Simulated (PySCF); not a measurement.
A series of related compounds: `InChI=1S/C8H8ClP/c9-8-5-7(3-4-10-8)6-1-2-6/h3-6H,1-2H2`; `c1cc(C2CC2)ccp1`, C8H9P; SMILES Brc1cpccc1C1CC1, C8H8BrP.

[PySCF 2.14.0 with density-fitted response routines: geometry: PBE0-D3(BJ)/def2-SVP; shielding tensors at PBE0/pcSseg-1 (GIAO); rapidly exchanging positions averaged; no solvent; relativity neglected; single conformer]

δ = σ(ref) − σ, references computed at the same level: ³¹P vs H3PO4.

How does the ³¹P shift change along the series?

Results:


| compound | change | δ (ppm) | HOMO–LUMO gap (eV) |
| --- | --- | --- | --- |
| Clc1cc(C2CC2)ccp1 | H replaced by Cl | 202.6 | 5.12 |
| c1cc(C2CC2)ccp1 | base | 204.4 | 5.29 |
| Brc1cpccc1C1CC1 | H replaced by Br | 215.7 | 5.33 |

Relativistic effects, spin–orbit coupling among them, are left out; they matter for Br and for the light atoms bonded to it.

Run times: 3 timed runs behind this (PBE0/pcSseg-1 NMR shielding; inputs of 18 atoms) needed 30 to 89 s of wall time each, on one thread of various Arm Neoverse and Intel Xeon processors. The hosts were shared, so the times are rough.
